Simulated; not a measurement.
Values are calculated unless marked as measured or tabulated.
Species: Lv. Configuration: [Rn] 5f14 6d10 7s2 7p4 (a chosen configuration; the ground configuration is not known). Level of theory: Dirac Kohn-Sham, BLYP, spin-unpolarised, spherical densities, finite nucleus; open shells are shared between the two j in proportion to 2j + 1; Fermi nuclear charge, rms radius 6.12 fm (estimated from 0.836 A^(1/3) + 0.57 fm) (a radial shooting solver on a logarithmic mesh with Libxc functionals).

Normalised radial functions P(r) = r R(r) (large component), r in bohr:

r            7p1/2
0.0008282   0.0190
0.001338    0.0265
0.00218     0.0372
0.003524    0.0520
0.00574     0.0721
0.009277    0.0932
0.01511     0.1004
0.02442     0.0600
0.03979    -0.0522
0.0643     -0.1362
0.1047      0.0178
0.1693      0.1806
0.2758     -0.1557
0.4492     -0.0885
0.726       0.3818
1.183      -0.2106
1.911      -0.7570
3.114      -0.4806
5.032      -0.1185
8.197      -0.0086

7p1/2: eigenvalue -10.330 eV, 5 radial nodes at r = 0.0326, 0.101, 0.231, 0.482, 1.05 bohr, <r> = 2.35 bohr, 90 % of the charge inside 3.46 bohr.

Run time: the run behind this took 5.7 s of wall time on one thread (processor not recorded).
